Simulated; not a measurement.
`[OH][In]([OH])[Br]` + `C[SiH](O)O[SiH3]` → `[OH][In]([OH])[O][SiH3]` + `C[SiH](O)Br`  (redistribution)

Isolated molecules relaxed with PBE0-D4/def2-TZVP; ΔE leaves out vibrations. CBS: MP2 limit from def2 TZ/QZ plus the TZ coupled-cluster correction, frozen cores. Elements past krypton have def2 core potentials. For Br, In outer-core shells are correlated without core-valence functions, which leaves a few kJ/mol of doubt a bond. Scalar relativity is left out up to krypton. Each species was taken in one conformer, which may not be the lowest.

```json
{"species": "`[OH][In]([OH])[Br]`", "CCSD(T)/CBS(def2) energy (Eh)": "-2914.77667"}
{"species": "`C[SiH](O)O[SiH3]`", "CCSD(T)/CBS(def2) energy (Eh)": "-771.52991"}
{"species": "`[OH][In]([OH])[O][SiH3]`", "CCSD(T)/CBS(def2) energy (Eh)": "-707.51343"}
{"species": "`C[SiH](O)Br`", "CCSD(T)/CBS(def2) energy (Eh)": "-2978.74949"}
```

Work out ΔE.

ΔE = (-707.51343) + (-2978.74949) − (-2914.77667) − (-771.52991) = 0.04366 Eh = +27.4 kcal/mol.

Largest T1 diagnostic among the species: 0.016.

In def2-TZVPP, CCSD(T) changes the Hartree–Fock value by −6.0 kcal/mol (the triples alone add −1.0 kcal/mol) and MP2 changes it by −6.7 kcal/mol. From PBE to PBE0 (25 % exact exchange), in def2-TZVPP and without D4, ΔE moves by +2.0 kcal/mol.

Wall-clock times of runs on species here (6 to 13 atoms): PBE0-D4/def2-TZVPP single point (4 runs), 1.1 to 4.3 s each on 2 to 4 threads, plus one NVIDIA H100 GPU for one of the runs; PBE0-D4/def2-TZVP vibrational analysis (2 runs), 45 s to 2.9 min each on 4 threads. They ran on various AMD EPYC and Arm Neoverse processors. The hosts and some GPUs were shared, and the program was a development build.
